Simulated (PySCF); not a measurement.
Isomers of C7H13NSi, mass 139.082 u with the commonest isotopes. Method used: PBE0/pcSseg-1 in PySCF (dipole) on a GFN2-xTB geometry, gas phase. One conformer each, none proved a minimum here; rigid rotors.

**Question.** Order these by rotational constant C, smallest first.
A. `[CH2:1]=[C:2]([CH3:3])/[CH:4]=[N:5]/[SiH2:6][C:7](=[CH2:8])[CH3:9]` with C1–C2–C4–N5 179°, C4–N5–Si6–C7 -122°, N5–Si6–C7–C8 7°
B. `[CH2:1]=[C:2]1[CH2:3][CH2:4]/[C:5]1=[CH:6]/[CH2:7][SiH2:8][NH2:9]` with C5–C6–C7–Si8 94°, C6–C7–Si8–N9 -68°, C7–Si8–N9–H 34° and 176°
C. `[CH2:1]=[C:2]([SiH2:3]/[N:4]=[CH:5]\[CH3:6])[CH:7]1[CH2:8][CH2:9]1` with C1–C2–Si3–N4 -22°, C2–Si3–N4–C5 116°, C1–C2–C7–C8 136°

**Answer.** A (541.3 MHz), C (630.0 MHz), B (732.2 MHz).

**Question.** Order these by rotational constant B, smallest first.
A. `[CH2:1]=[C:2]1[CH2:3][CH2:4]/[C:5]1=[CH:6]/[CH2:7][SiH2:8][NH2:9]` with C5–C6–C7–Si8 94°, C6–C7–Si8–N9 -68°, C7–Si8–N9–H 34° and 176°
B. `[CH2:1]=[C:2]([CH3:3])/[CH:4]=[N:5]/[SiH2:6][C:7](=[CH2:8])[CH3:9]` with C1–C2–C4–N5 179°, C4–N5–Si6–C7 -122°, N5–Si6–C7–C8 7°
C. `[CH2:1]=[C:2]([SiH2:3]/[N:4]=[CH:5]\[CH3:6])[CH:7]1[CH2:8][CH2:9]1` with C1–C2–Si3–N4 -22°, C2–Si3–N4–C5 116°, C1–C2–C7–C8 136°

**Answer.** B (589.6 MHz), C (682.6 MHz), A (834.9 MHz).

**Question.** Order these by dipole moment, smallest first.
A. `[CH2:1]=[C:2]1[CH2:3][CH2:4]/[C:5]1=[CH:6]/[CH2:7][SiH2:8][NH2:9]` with C5–C6–C7–Si8 94°, C6–C7–Si8–N9 -68°, C7–Si8–N9–H 34° and 176°
B. `[CH2:1]=[C:2]([CH3:3])/[CH:4]=[N:5]\[SiH2:6][C:7](=[CH2:8])[CH3:9]` with C1–C2–C4–N5 -32°, C4–N5–Si6–C7 99°, N5–Si6–C7–C8 -20°
C. `[CH2:1]=[C:2]([CH3:3])/[CH:4]=[N:5]/[SiH2:6][C:7](=[CH2:8])[CH3:9]` with C1–C2–C4–N5 179°, C4–N5–Si6–C7 -122°, N5–Si6–C7–C8 7°
D. `[CH2:1]=[C:2]([SiH2:3]/[N:4]=[CH:5]\[CH3:6])[CH:7]1[CH2:8][CH2:9]1` with C1–C2–Si3–N4 -22°, C2–Si3–N4–C5 116°, C1–C2–C7–C8 136°

**Answer.** A (1.08 D), C (1.26 D), D (1.67 D), B (2.06 D).

```json
{"SMILES": "C=C([SiH2]/N=C\\C)C1CC1", "point group": "C1", "Ia (u·Å²)": "157.72", "Ib (u·Å²)": "740.36", "Ic (u·Å²)": "802.17", "κ": "-0.96", "μa (D)": "1.10", "μb (D)": "0.05", "μc (D)": "1.26"}
{"SMILES": "C=C(C)/C=N\\[SiH2]C(=C)C", "point group": "C1", "Ia (u·Å²)": "168.41", "Ib (u·Å²)": "742.93", "Ic (u·Å²)": "790.16", "κ": "-0.97", "μa (D)": "1.42", "μb (D)": "1.34", "μc (D)": "0.66"}
{"SMILES": "C=C1CC/C1=C/C[SiH2]N", "point group": "C1", "Ia (u·Å²)": "208.57", "Ib (u·Å²)": "605.30", "Ic (u·Å²)": "690.22", "κ": "-0.88", "μa (D)": "0.53", "μb (D)": "0.13", "μc (D)": "0.93"}
{"SMILES": "C=C(C)/C=N/[SiH2]C(=C)C", "point group": "C1", "Ia (u·Å²)": "155.46", "Ib (u·Å²)": "857.22", "Ic (u·Å²)": "933.56", "κ": "-0.96", "μa (D)": "0.95", "μb (D)": "0.12", "μc (D)": "0.83"}
```

Cost: 4 timed runs behind this (PBE0/pcSseg-1 NMR shielding; inputs of 22 atoms) took 56 s to 2.6 min of wall time each, on one thread of Arm Neoverse V2 or Intel Xeon at 2.5 GHz. The hosts were shared with other jobs, which can slow a run.
